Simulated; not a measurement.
Consider the ligand exchange at the In–Cl bond: `C[N](C)[In]([OH])[Cl]` + H–F → `C[N](C)[In]([OH])[F]` + HCl.

Computed with an electronic-structure code on PBE0-D4/def2-TZVP structures; ΔE is electronic, products minus reactants. CCSD(T)/CBS adds triple-zeta CCSD(T) − MP2 to the extrapolated MP2 energy (def2 sets, frozen cores). This one scheme is used for every species. Functionals use def2-TZVPP. B3LYP here is the variant with VWN-RPA as its local correlation; programs differ in this. Elements past krypton have def2 core potentials. For In outer-core shells are correlated without core-valence functions, which leaves a few kJ/mol of doubt a bond. Each species was taken in one conformer, which may not be the lowest.

```
                species  B3LYP energy (Eh)
`C[N](C)[In]([OH])[Cl]`         -860.98523
                    H–F         -100.49272
 `C[N](C)[In]([OH])[F]`         -500.62159
                    HCl         -460.83627
```

Question: Work out ΔE.

Answer: ΔE = (-500.62159) + (-460.83627) − (-860.98523) − (-100.49272) = 0.02009 Eh = +52.7 kJ/mol. CCSD(T)/CBS gives +63.8 kJ/mol.

Largest T1 diagnostic among the species: 0.016.

The D4 term adds +5.2 kJ/mol with B3LYP and +3.0 kJ/mol with PBE0; it sums over pairs of atoms, weighted by their polarisabilities, and B3LYP, whose exchange is more repulsive, gets the larger term. From PBE to PBE0 (25 % exact exchange), in def2-TZVPP and without D4, ΔE moves by +9.5 kJ/mol.

Wall-clock times of runs on species here (2 to 13 atoms): PBE0-D4/def2-TZVPP single point (4 runs), 0.15 to 6 s each on 2 threads, plus one NVIDIA H100 GPU for 2 of the runs; PBE0-D4/def2-TZVP relaxation (4 runs), 0.65 to 44 s each on 2 threads, plus one NVIDIA H100 GPU for 2 of the runs. The processor was AMD EPYC 7R13 (where recorded). Some hosts and some GPUs were shared, so the times are rough. The program was a development build.
